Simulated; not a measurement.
Reactions of `BCC(B)O`.

Calculated with an electronic-structure code (gas phase, PBE0-D4/def2-TZVP geometries, no zero-point term in ΔE). CBS: MP2 limit from def2 TZ/QZ plus the TZ coupled-cluster correction, frozen cores. This one scheme is used for every species. Functionals use def2-TZVPP. For Ga outer-core shells are correlated without core-valence functions, which leaves a few kJ/mol of doubt a bond. Scalar relativity is left out up to krypton. One conformer a species, not always the lowest. Close contacts that the SMILES don't draw, and that count in the energies: O···B 1.68 Å in `BCO`; O···B 1.67 Å in `BC(O)CC`.

```
                                                 reaction  MP2/CBS(def2) (kcal/mol)  r2SCAN-D4 (kcal/mol)  CCSD(T)/CBS(def2) (kcal/mol)
                                      `BCC(B)O` → `CBBOC`                     -37.8                 -40.7                         -38.8
                                    `BCC(B)O` → `BCB(C)O`                     -75.7                 -75.8                         -74.0
                            `BCC(B)O` + H₂ → `BCO` + `BC`                     -14.1                 -15.6                         -14.3
              `BCC(B)O` + `O[SiH3]` → `BC[SiH2]O` + `BCO`                     -15.7                 -16.5                         -14.5
    `BCC(B)O` + `[CH3][GaH2]` → `[BH2][GaH2]` + `BC(O)CC`                       9.1                   6.9                           8.0
                                  `BCC(B)O` → `BC(B)(C)O`                      -3.7                  -4.5                          -2.0
                            `BCC(B)O` + H₂ → `BCCB` + H₂O                     -32.8                 -29.5                         -29.7
        `BCC(B)O` + `C#COC(C)F` → `BC(F)OC#C` + `BCC(C)O`                       5.2                   6.6                           4.8
                                      `BCC(B)O` → `CBCBO`                     -75.9                 -76.1                         -74.2
`BCC(B)O` + `OB[SiH2][AlH2]` → `BOB[SiH2][AlH2]` + `BCCO`                     -28.1                 -29.2                         -28.2
```

Largest T1 diagnostic: 0.017, for `BOB[SiH2][AlH2]`.

Wall times of runs on species here (2 to 14 atoms): PBE0-D4/def2-TZVPP single point (21 runs), 0.05 to 3.6 s each; r2SCAN-D4/def2-TZVPP single point (21 runs), 0.2 to 6 s each; PBE0-D4/def2-TZVP relaxation (21 runs), 0.15 s to 2.9 min each; PBE0-D4/def2-TZVP vibrational analysis (15 runs), 0.15 s to 3.3 min each; CCSD(T)/def2-TZVPP single point (21 runs), 0.1 s to 7.6 min each. They ran on 2 to 4 threads of various AMD EPYC, Arm Neoverse and Intel Xeon processors (where recorded). Some hosts were shared, so the times are rough. The program was a development build.
